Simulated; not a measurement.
Values are calculated unless marked as measured or tabulated.
The francium ion Fr+, configuration [Xe] 4f14 5d8 6s2 6p6 5f2 (not the ground configuration).

Code: a radial shooting solver on a logarithmic mesh with Libxc functionals. Model: Dirac Kohn-Sham, HCTH/407, spin-unpolarised, spherical densities, finite nucleus; open shells fill j = l - 1/2 first; Fermi nuclear charge, rms radius 5.6951 fm.

Energy parts (eV):
total: -661955.97
kinetic: 787910.71
electron-nucleus: -1687341.65
Hartree: 249591.70
exchange-correlation: -12116.73

Orbitals (lengths in bohr, moments of r in powers of bohr; <r^-3> diverges for s and p1/2):
orbital  occ.  eigenvalue (eV)  <r^-3>       <r^4>   <1/r>
1s1/2       2        -101100.4       -   2.631e-07   111.2
2s1/2       2        -18511.27       -  0.00003665   27.81
2p1/2       2        -17834.94       -  0.00002125   27.79
2p3/2       4        -14926.73   28880  0.00003691   21.37
3s1/2       2        -4585.262       -    0.001310   10.17
3p1/2       2        -4274.953       -    0.001120   10.09
3p3/2       4        -3614.589    6995    0.001678   8.401
3d3/2       4        -3107.753    1239    0.001078   8.307
3d5/2       6        -2969.845   982.8    0.001213   7.947
4s1/2       2        -1126.701       -     0.02750   4.349
4p1/2       2        -988.6991       -     0.02840   4.243
4p3/2       4        -821.2491    1787     0.04136   3.659
4d3/2       4        -597.0138   292.6     0.04516   3.474
4d5/2       6        -565.7685   226.3     0.05028   3.347
4f5/2       6        -271.9562   53.36     0.06116   3.054
4f7/2       8        -264.2606   50.27     0.06457   3.006
5s1/2       2        -241.5124       -      0.5452   1.889
5p1/2       2        -190.2680       -      0.6781   1.778
5p3/2       4        -153.4760   391.2      0.9989   1.567
5d3/2       4         -78.4210   50.67       1.910   1.337
5d5/2       4         -73.1017   38.71       2.156   1.292
6s1/2       2         -40.2382       -       14.57  0.7821
6p1/2       2         -26.3364       -       25.36  0.6825
6p3/2       4         -20.7040   57.80       41.35  0.5968
5f5/2       2          -3.1350   1.913       536.4  0.5549
5f7/2       0          -2.8920   1.575       817.1  0.5077

The highest occupied level is 5f5/2 at -3.135 eV. The electron density at the nucleus is 4.083e+06 e/bohr^3. Summed over all electrons, <r^2> = 81.56 bohr^2, which gives a Langevin (diamagnetic) susceptibility term of -64.6 x 10^-6 cm^3/mol. The density falls to 0.001 e/bohr^3 at r = 4.41 bohr.

Run time: the run behind this needed 0.35 s of wall time on one thread (processor not recorded).
